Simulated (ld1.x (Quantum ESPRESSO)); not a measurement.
## Transferability test, PAW potential for plutonium

* Element: plutonium (Pu)
* Generator: ld1.x (Quantum ESPRESSO) 7.5
* Type: PAW
* Functional: PBE
* Relativity: fully relativistic
* Frozen core: [Xe] 4f14
* Valence charge: 26
* Reference configuration: 5d10 5f6 6s2 6p6 6d0 7s2 7p0
* Partial waves: 6s (bound): rcut 1.85, rcutus 2.50 bohr; 7s (bound): rcut 1.85, rcutus 2.50 bohr; 6p (bound): rcut 2.50, rcutus 3.15 bohr; 7p (bound, empty): rcut 2.50, rcutus 3.15 bohr; 5d (bound): rcut 1.30, rcutus 1.70 bohr; 6d (bound, empty): rcut 1.30, rcutus 1.70 bohr; 5f (bound): rcut 0.90, rcutus 1.20 bohr; 5f channel at 2.5 Ry: rcut 0.90, rcutus 1.20 bohr
* Local potential: all-electron potential smoothed inside 1.05 bohr (lloc = -2)
* Core correction: Bessel-smoothed model core inside 0.70 bohr
* Augmentation charge: BESSEL, radius 1.05 bohr

Open shells are filled in proportion to 2j + 1 (rel_dist='average').

Energies are relative to the spin-unpolarised reference configuration 5d10 5f6 6s2 6p6 6d0 7s2 7p0; without spin polarisation the order of configurations can differ from experiment. Not all tests gave a result: test run stopped at test 5 of 7 (negative rho), 1 before it not solved. Left out of the table: 5d10 5f6 6s2 6p6 6d1 7s0 7p0 (solver errors, printed error -3.4 eV). The frozen-core shift is the all-electron ΔE with the core orbitals held at their reference shape minus the fully relaxed ΔE.

```tsv
valence configuration	charge	ΔE all-electron (eV)	error AE − PS (meV)	frozen-core shift (meV)
5d10 5f6 6s2 6p6 6d0 7s1 7p0	+1	6.349	-7.3	-0.1
5d10 5f6 6s2 6p6 6d0 7s0 7p0	+2	18.079	-47	0.0
5d10 5f5 6s2 6p6 6d0 7s0 7p0	+3	39.507	-96	n/a
```

A variational frozen-core shift is positive and of second order in the change. This column holds negative values, so the frozen-core run of ld1.x carries numerical noise or an error of first order here, and the column gives no more than the rough size of the effect.

The ghost test of this file was not conclusive.

Time and hardware: the calculation behind this took 11 s on one thread (processor not recorded).
